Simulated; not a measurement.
A set of 12 reactions (ligand exchange), with CCSD(T)/CBS values in kJ/mol:

```csv
reaction,ΔE
`O=C=N[SiH2]Cl` + `N[SiH](O)O` → `O[SiH](O)N[SiH2]Cl` + `N=C=O`,20.7
`FB(F)I` + `C=N` → `C=NB(F)F` + HI,-14.4
`[AlH2][O]B[SiH2][SiH3]` + NH₃ → `NB[SiH2][SiH3]` + `[OH][AlH2]`,-6.6
`BCO` + `CC(C)N` → `BNC(C)C` + CH₃OH,-154.3
`C[N](C)[AlH][F]` + `FCS` → `FC[S][AlH][F]` + `CNC`,-34.4
`C[B]([AlH2])[GeH3]` + `SS` → `S[S][GeH3]` + `C[BH][AlH2]`,-40.9
`[OH][GaH][Br]` + HCl → `[Cl][GaH][Br]` + H₂O,-53.9
`CC(F)[BH][AlH2]` + `C/N=C/[SeH]` → `C/N=C\[Se][AlH2]` + `BC(C)F`,-125.8
`NCB(O)[SeH]` + NH₃ → `NB(O)[SeH]` + CH₃NH₂,-94.3
`[SiH3][O][Mg][O][SiH3]` + HCl → `[SiH3][O][Mg][Cl]` + `O[SiH3]`,-38.4
`[NH2][Nb](=[O])([OH])[F]` + HCl → `[O]=[Nb]([OH])([F])[Cl]` + NH₃,-69.4
`C[B]([SiH3])[SnH3]` + H–F → `CB(F)[SiH3]` + `[SnH4]`,-134.5
```

Gas-phase electronic energies from the program, PBE0-D4/def2-TZVP geometries. CBS: MP2 limit from def2 TZ/QZ plus the TZ coupled-cluster correction, frozen cores. This one scheme is used for every species. Double bonds are as drawn, so ΔE can hold a change between cis and trans. DFT in def2-TZVPP. B3LYP here is the variant with VWN-RPA as its local correlation; programs differ in this. def2 core potentials past Kr. For Br, Ga, Ge, I, Mg, Nb, Se, Sn outer-core shells are correlated without core-valence functions, which leaves a few kJ/mol of doubt a bond. Scalar relativity is left out up to krypton. Each species was taken in one conformer, which may not be the lowest. Close contacts that the SMILES don't draw, and that count in the energies: O···B 1.68 Å in `BCO`; Al···F 1.96 Å in `FC[S][AlH][F]`; Al···F 2.07 Å in `CC(F)[BH][AlH2]`.

Task: Give the mean, mean absolute and largest difference (level minus CCSD(T)/CBS, kJ/mol) for: PBE-D4, PBE0-D4, B3LYP-D4, ωB97X-V, ωB97M-V, B2PLYP, r2SCAN, PBE0, B3LYP, HF/def2-TZVPP, CCSD/def2-TZVPP, MP2/def2-QZVPP, HF/CBS(def2), CCSD/CBS(def2). (An estimate is asked.)

Result: the program gave:
```
          level   mean  mean absolute  largest
         PBE-D4    0.4            5.6    -10.2
        PBE0-D4   -2.2            4.0    -13.1
       B3LYP-D4   -3.1            5.9    -18.7
        ωB97X-V   -2.4            5.2    -21.8
        ωB97M-V   -3.1            5.1    -21.1
         B2PLYP   -3.2            6.2    -23.5
         r2SCAN   -2.6            5.2    -20.8
           PBE0   -2.7            5.5    -14.6
          B3LYP   -3.8            8.4    -30.6
  HF/def2-TZVPP  -10.7           16.1    -43.9
CCSD/def2-TZVPP   -0.7            3.9    -14.0
 MP2/def2-QZVPP   -1.3            3.4     -9.8
   HF/CBS(def2)  -10.5           16.1    -43.8
 CCSD/CBS(def2)   -0.7            2.0     -3.7
```

The largest T1 diagnostic in the set is 0.022, for `[NH2][Nb](=[O])([OH])[F]` (customary mark 0.02).

CCSD(T)/CBS is a level of theory with its own doubt, and the functionals carry their triple-zeta basis error, so these figures describe this set and don't rank the functionals.

Wall times of runs on species here (2 to 15 atoms): PBE-D4/def2-TZVPP single point (44 runs), 0.2 to 10 s each on 2 to 4 threads, plus one NVIDIA H100 GPU for one of the runs; B3LYP-D4/def2-TZVPP single point (44 runs), 0.25 to 17 s each on 2 to 4 threads, plus one NVIDIA H100 GPU for one of the runs; B97M-V/def2-TZVPP single point (38 runs), 0.45 to 31 s each on 2 to 4 threads; PBE0-D4/def2-TZVP relaxation (44 runs), 0.65 s to 3.1 min each on 2 to 4 threads, plus one NVIDIA H100 GPU for 2 of the runs; MP2/def2-QZVPP single point (30 runs), 3.7 s to 1.9 min each on 2 to 4 threads, plus one NVIDIA H100 GPU for one of the runs; PBE0-D4/def2-TZVP vibrational analysis (38 runs), 0.8 s to 4.3 min each on 2 to 4 threads, plus one NVIDIA H100 GPU for one of the runs. They ran on various AMD EPYC, Arm Neoverse and Intel Xeon processors (where recorded). Some hosts and some GPUs were shared with other jobs. The program was a development build.
